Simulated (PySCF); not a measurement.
EPR parameters of C7H10Cl

Species: C7H10Cl (doublet state).
Structure used (GFN2-xTB), in Å, numbered top down from 1:
```
atom  x, y, z in Å
Cl1   -1.780    1.148    2.389
C2    -1.795    0.703    0.693
C3    -1.839   -0.740    0.327
C4    -0.557    0.052    0.087
C5    -0.095    0.398   -1.235
C6     1.383    0.338   -1.322
C7     1.778   -0.494   -0.095
C8     0.684   -0.193    0.933
H9    -2.348    1.422    0.105
H10   -1.823   -1.463    1.127
H11   -2.437   -1.026   -0.526
H12   -0.737    0.706   -2.037
H13    1.822    1.344   -1.256
H14    1.733   -0.097   -2.261
H15    1.757   -1.554   -0.354
H16    2.772   -0.249    0.275
H17    0.551   -1.004    1.648
H18    0.924    0.715    1.491
```

The hyperfine couplings belong to this conformer and change with its torsions.

Identity: `Cl[C@@H]1C[C@@]12[CH]CCC2` [radical].

Level of theory: UKS B3LYP, pcH-1 on C Cl H, non-relativistic, mean-field spin-orbit, GIAO (PySCF 2.14.0). One conformer (not necessarily the lowest) at the GFN2-xTB geometry, without solvent, vibrations or thermal averaging. A GFN2-xTB geometry isn't a minimum of the functional, and hyperfine couplings can be far from their values at a DFT geometry. Stability of the SCF solution: not tested.

```json
{
 "g1, g2, g3": "2.00241, 2.00257, 2.00320",
 "g_iso": "2.00273",
 "Form of g": "rhombic: the two nearest values differ by 20 % of g3 − g1",
 "⟨S²⟩": "0.7548 (exact 0.7500)",
 "α and β electrons": "35, 34",
 "HOMO–LUMO gap, α and β orbitals": "5.82, 5.93 eV",
 "Total energy": "-732.90487 Eh"
}
```

Isotropic coupling and dipolar principal values T1 to T3, in MHz; ρ(0) is the spin density at the nucleus:

```json
{"atom": "Cl1", "isotope": "35Cl", "a_iso": "7.0", "of which spin–orbit": "0.0", "T1": "-4.7", "T2": "-3.6", "T3": "8.3", "Mulliken spin population": "0.02", "ρ(0) (bohr⁻³)": "0.0160"}
{"atom": "C2", "isotope": "13C", "a_iso": "78.4", "of which spin–orbit": "0.0", "T1": "-7.9", "T2": "-7.6", "T3": "15.5", "Mulliken spin population": "0.07", "ρ(0) (bohr⁻³)": "0.0697"}
{"atom": "C3", "isotope": "13C", "a_iso": "61.3", "of which spin–orbit": "0.0", "T1": "-9.1", "T2": "-8.8", "T3": "17.9", "Mulliken spin population": "0.08", "ρ(0) (bohr⁻³)": "0.0545"}
{"atom": "C4", "isotope": "13C", "a_iso": "-39.5", "of which spin–orbit": "0.0", "T1": "-3.8", "T2": "-0.6", "T3": "4.4", "Mulliken spin population": "-0.10", "ρ(0) (bohr⁻³)": "-0.0351"}
{"atom": "C5", "isotope": "13C", "a_iso": "81.4", "of which spin–orbit": "-0.1", "T1": "-75.4", "T2": "-75.1", "T3": "150.5", "Mulliken spin population": "0.96", "ρ(0) (bohr⁻³)": "0.0725"}
{"atom": "C6", "isotope": "13C", "a_iso": "-31.8", "of which spin–orbit": "0.0", "T1": "-2.1", "T2": "0.5", "T3": "1.5", "Mulliken spin population": "-0.08", "ρ(0) (bohr⁻³)": "-0.0283"}
{"atom": "C7", "isotope": "13C", "a_iso": "5.8", "of which spin–orbit": "0.0", "T1": "-1.4", "T2": "-0.8", "T3": "2.1", "Mulliken spin population": "0.01", "ρ(0) (bohr⁻³)": "0.0052"}
{"atom": "C8", "isotope": "13C", "a_iso": "-0.2", "of which spin–orbit": "0.0", "T1": "-0.9", "T2": "-0.7", "T3": "1.6", "Mulliken spin population": "0.00", "ρ(0) (bohr⁻³)": "-0.0002"}
{"atom": "H9", "isotope": "1H", "a_iso": "-3.4", "of which spin–orbit": "0.0", "T1": "-4.8", "T2": "-1.5", "T3": "6.3", "Mulliken spin population": "0.00", "ρ(0) (bohr⁻³)": "-0.0008"}
{"atom": "H10", "isotope": "1H", "a_iso": "2.0", "of which spin–orbit": "0.0", "T1": "-4.7", "T2": "-1.9", "T3": "6.6", "Mulliken spin population": "0.00", "ρ(0) (bohr⁻³)": "0.0004"}
{"atom": "H11", "isotope": "1H", "a_iso": "-4.2", "of which spin–orbit": "0.0", "T1": "-5.9", "T2": "-0.9", "T3": "6.8", "Mulliken spin population": "0.00", "ρ(0) (bohr⁻³)": "-0.0009"}
{"atom": "H12", "isotope": "1H", "a_iso": "-58.5", "of which spin–orbit": "0.0", "T1": "-35.8", "T2": "0.0", "T3": "35.8", "Mulliken spin population": "-0.04", "ρ(0) (bohr⁻³)": "-0.0131"}
{"atom": "H13", "isotope": "1H", "a_iso": "138.3", "of which spin–orbit": "0.0", "T1": "-5.1", "T2": "-3.1", "T3": "8.2", "Mulliken spin population": "0.06", "ρ(0) (bohr⁻³)": "0.0309"}
{"atom": "H14", "isotope": "1H", "a_iso": "64.5", "of which spin–orbit": "0.0", "T1": "-4.3", "T2": "-3.9", "T3": "8.2", "Mulliken spin population": "0.02", "ρ(0) (bohr⁻³)": "0.0144"}
{"atom": "H15", "isotope": "1H", "a_iso": "-1.9", "of which spin–orbit": "0.0", "T1": "-3.0", "T2": "-2.3", "T3": "5.2", "Mulliken spin population": "0.00", "ρ(0) (bohr⁻³)": "-0.0004"}
{"atom": "H16", "isotope": "1H", "a_iso": "-0.9", "of which spin–orbit": "0.0", "T1": "-1.9", "T2": "-1.5", "T3": "3.4", "Mulliken spin population": "0.00", "ρ(0) (bohr⁻³)": "-0.0002"}
{"atom": "H17", "isotope": "1H", "a_iso": "-2.4", "of which spin–orbit": "0.0", "T1": "-1.8", "T2": "-1.4", "T3": "3.3", "Mulliken spin population": "0.00", "ρ(0) (bohr⁻³)": "-0.0005"}
{"atom": "H18", "isotope": "1H", "a_iso": "-4.1", "of which spin–orbit": "0.0", "T1": "-2.6", "T2": "-1.7", "T3": "4.3", "Mulliken spin population": "0.00", "ρ(0) (bohr⁻³)": "-0.0009"}
```

The largest Mulliken spin populations are on C5 (+0.96), C4 (-0.10), C3 (+0.08) and C6 (-0.08). C5 is the only atom above +0.15. The positive populations add up to 1.23 and the negative ones to -0.23, together 2S = 1. The angles at C5 add up to 359.9°, so it is planar; its axial dipolar tensor and the negative coupling of its proton fit spin in a p orbital normal to that plane.

Axes: g2 points within 2° of the C3–C4 bond.

Under fast tumbling the dipolar parts average out, and these isotropic splittings remain (the largest six): 1 × 1H (H13, I = 1/2, 2 lines) with 4.93 mT, 1 × 1H (H14, I = 1/2, 2 lines) with 2.30 mT, 1 × 1H (H12, I = 1/2, 2 lines) with 2.09 mT, 1 × 35Cl (Cl1, I = 3/2, 4 lines) with 0.25 mT, 1 × 1H (H11, I = 1/2, 2 lines) with 0.15 mT and 1 × 1H (H18, I = 1/2, 2 lines) with 0.15 mT.

Main isotope only: 35Cl (natural samples also hold 24 % 37Cl, magnetic too, which adds its own pattern).

The 13C coupling of C5 (81.4 MHz) shows only in satellite lines or after enrichment, since that isotope makes up about 1.07 % of natural carbon.

Run time: the PySCF run behind this (18 atoms in its input) took 2.2 min (wall time) on one thread of Arm Neoverse V1, with a peak memory of 1.1 GiB. The host was shared, so the time is rough.
